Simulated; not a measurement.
Values are calculated unless marked as measured or tabulated.
Species: Rn I. Configuration: [Rn].

Level of theory: non-relativistic Kohn-Sham, PBE, spin-polarised, spherical densities, point nucleus; relativity is left out, which matters for an element this heavy (a radial shooting solver on a logarithmic mesh with Libxc functionals).

Energy parts (hartree):
| part | energy |
|---|---|
| total | -21870.5769 |
| kinetic | 21865.7726 |
| electron-nucleus | -51977.5886 |
| Hartree | 8632.4542 |
| exchange-correlation | -391.2151 |

Orbitals (lengths in bohr, moments of r in powers of bohr):
[
 {"orbital": "1s", "occ.": "2", "eigenvalue (hartree)": "-3206.813", "<r^2>": "0.0004135", "<1/r>": "85.45"},
 {"orbital": "2s", "occ.": "2", "eigenvalue (hartree)": "-546.8475", "<r^2>": "0.006385", "<1/r>": "20.19"},
 {"orbital": "2p", "occ.": "6", "eigenvalue (hartree)": "-527.6512", "<r^2>": "0.004698", "<1/r>": "20.24"},
 {"orbital": "3s", "occ.": "2", "eigenvalue (hartree)": "-133.4277", "<r^2>": "0.03893", "<1/r>": "7.896"},
 {"orbital": "3p", "occ.": "6", "eigenvalue (hartree)": "-124.1903", "<r^2>": "0.03566", "<1/r>": "7.856"},
 {"orbital": "3d", "occ.": "10", "eigenvalue (hartree)": "-106.9434", "<r^2>": "0.02718", "<1/r>": "7.798"},
 {"orbital": "4s", "occ.": "2", "eigenvalue (hartree)": "-31.27715", "<r^2>": "0.1802", "<1/r>": "3.518"},
 {"orbital": "4p", "occ.": "6", "eigenvalue (hartree)": "-27.13536", "<r^2>": "0.1825", "<1/r>": "3.437"},
 {"orbital": "4d", "occ.": "10", "eigenvalue (hartree)": "-19.45540", "<r^2>": "0.1856", "<1/r>": "3.272"},
 {"orbital": "4f", "occ.": "14", "eigenvalue (hartree)": "-8.94047", "<r^2>": "0.1881", "<1/r>": "2.996"},
 {"orbital": "5s", "occ.": "2", "eigenvalue (hartree)": "-5.89326", "<r^2>": "0.8255", "<1/r>": "1.560"},
 {"orbital": "5p", "occ.": "6", "eigenvalue (hartree)": "-4.40917", "<r^2>": "0.9276", "<1/r>": "1.463"},
 {"orbital": "5d", "occ.": "10", "eigenvalue (hartree)": "-1.90777", "<r^2>": "1.288", "<1/r>": "1.233"},
 {"orbital": "6s", "occ.": "2", "eigenvalue (hartree)": "-0.61834", "<r^2>": "5.002", "<1/r>": "0.6051"},
 {"orbital": "6p", "occ.": "6", "eigenvalue (hartree)": "-0.28775", "<r^2>": "7.330", "<1/r>": "0.5017"}
]

The highest occupied level is 6p at -7.830 eV. Summed over all electrons, <r^2> = 80.63 bohr^2, which gives a Langevin (diamagnetic) susceptibility term of -63.9 x 10^-6 cm^3/mol. The electron density at the nucleus is 4.58e+05 e/bohr^3. The density falls to 0.001 e/bohr^3 at r = 4.63 bohr. Virial ratio -V/T = 2.00022.

Run time: the run behind this took 0.2 s on one thread (processor not recorded).
